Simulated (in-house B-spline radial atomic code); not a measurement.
**Ionising Fr⁴⁺ with different functionals**

Computed with a radial B-spline atomic code at the basis-set limit: four-component Dirac-Coulomb Hamiltonian, Fermi nucleus of rms radius 5.6951 fm, spin-restricted, spherical fractional occupations for the functionals. The ionisation energy is the difference of two self-consistent energies, [Xe] 4f14 5d10 6s2 6p3 → [Xe] 4f14 5d10 6s2 6p2, without Breit or QED terms; ε is the level of the shell that loses the electron (mean over j). The electron is taken from both j subshells in proportion to 2j + 1, so the result is a j average, not the step between ground levels.

Hybrids are left out here: with spherical fractional occupations of an open shell their exact exchange keeps a self-interaction that integer-occupation calculations don't have.

```json
{"method": "LDA VWN5", "rung": "LDA", "ΔSCF (eV)": "53.59", "-ε(6p) (eV)": "48.08"}
{"method": "relativistic LDA", "rung": "LDA", "ΔSCF (eV)": "53.53", "-ε(6p) (eV)": "48.03"}
{"method": "LDA PW92", "rung": "LDA", "ΔSCF (eV)": "53.58", "-ε(6p) (eV)": "48.08"}
{"method": "LDA exchange-only", "rung": "LDA", "ΔSCF (eV)": "52.11", "-ε(6p) (eV)": "46.62"}
{"method": "PBE", "rung": "GGA", "ΔSCF (eV)": "53.19", "-ε(6p) (eV)": "47.72"}
{"method": "PBEsol", "rung": "GGA", "ΔSCF (eV)": "53.28", "-ε(6p) (eV)": "47.81"}
{"method": "BLYP", "rung": "GGA", "ΔSCF (eV)": "53.12", "-ε(6p) (eV)": "47.61"}
{"method": "RPBE", "rung": "GGA", "ΔSCF (eV)": "53.07", "-ε(6p) (eV)": "47.62"}
{"method": "PW91", "rung": "GGA", "ΔSCF (eV)": "53.29", "-ε(6p) (eV)": "47.82"}
{"method": "BP86", "rung": "GGA", "ΔSCF (eV)": "53.37", "-ε(6p) (eV)": "47.90"}
{"method": "AM05", "rung": "GGA", "ΔSCF (eV)": "53.26", "-ε(6p) (eV)": "47.79"}
{"method": "OLYP", "rung": "GGA", "ΔSCF (eV)": "53.08", "-ε(6p) (eV)": "47.64"}
```

Problem. How do they compare with the NIST value?

Solution. NIST lists 50 eV ± 1.9 (tabulated theory, ground level to ground level). Errors run from +2.11 to +3.59 eV; all lie within about twice that uncertainty, so the table can't rank the methods.

Time and hardware: 12 timed runs behind this took 2.3 to 2.8 s of wall time each (median 2.3 s), on one thread (processor not recorded).
